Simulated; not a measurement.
Reactions of BrGaH3N, SMILES `[NH2][GaH][Br]`.

Program: an electronic-structure code. Geometries: PBE0-D4/def2-TZVP. ΔE: electronic, gas phase. CCSD(T)/CBS adds triple-zeta CCSD(T) − MP2 to the extrapolated MP2 energy (def2 sets, frozen cores). This one scheme is used for every species, atoms too. DFT in def2-TZVPP. Open shells (•) are unrestricted, without spin–orbit coupling. Spin–orbit coupling would lower the free atoms: clearly for Br, Ga. def2 core potentials past Kr. For Br, Ga, Sn outer-core shells are correlated without core-valence functions, so the limit isn't a true one: a few kJ/mol of doubt a bond, and 10 to 20 or more in all where bonds break to atoms. Scalar relativity is left out up to krypton. Each species was taken in one conformer, which may not be the lowest.

```
                                                                            reaction  ωB97X-V (eV)
                        `[NH2][GaH][Br]` + `O[SiH2]O` → `[NH2][GaH][O][SiH2]O` + HBr          0.56
        `[NH2][GaH][Br]` + `[CH3][SnH2][Cl]` → `[NH2][Ga]([Cl])[Br]` + `[CH3][SnH3]`         -0.11
                         `[NH2][GaH][Br]` + `CC(=N)Cl` → `[Cl][GaH][Br]` + `CC(=N)N`         -0.96
                                            `[NH2][GaH][Br]` → Br• + Ga• + 3 H• + N•         17.83
         `[NH2][GaH][Br]` + `[CH3][Zn][CH]=N` → `N=[CH][GaH][NH2]` + `[CH3][Zn][Br]`         -0.35
                                 `[NH2][GaH][Br]` + `CNC` → `C[N](C)[GaH][Br]` + NH₃         -0.01
               `[NH2][GaH][Br]` + `[CH3][Zn][F]` → `[F][GaH][Br]` + `[CH3][Zn][NH2]`          0.33
                          `[NH2][GaH][Br]` + `N=C(O)F` → `[OH][GaH][Br]` + `N=C(N)F`         -0.31
`[NH2][GaH][Br]` + `N[CH2][GaH][SiH3]` → `[NH2][Ga]([NH2])[Br]` + `[CH3][GaH][SiH3]`         -1.25
                                    `[NH2][GaH][Br]` + NH₃ → `[NH2][GaH][NH2]` + HBr          1.05
```

(1) Give the CCSD(T)/CBS values in the same order. (An estimate is asked.)

Largest T1 diagnostic: 0.016, for `[CH3][Zn][F]`.

Answers

(1) Computed: 0.56, -0.08, -0.85, 17.89, -0.42, -0.08, 0.40, -0.30, -1.34, 1.02 eV.

Wall times of runs on species here (2 to 12 atoms): PBE0-D4/def2-TZVPP single point (26 runs), 0.46 to 13 s each on 2 to 4 threads, plus one NVIDIA H100 GPU for one of the runs; PBE0-D4/def2-TZVP vibrational analysis (22 runs), 3.5 s to 2.5 min each on 2 to 4 threads, plus one NVIDIA H100 GPU for one of the runs. They ran on various AMD EPYC, Arm Neoverse and Intel Xeon processors (where recorded). Some hosts and some GPUs were shared, and the program was a development build.
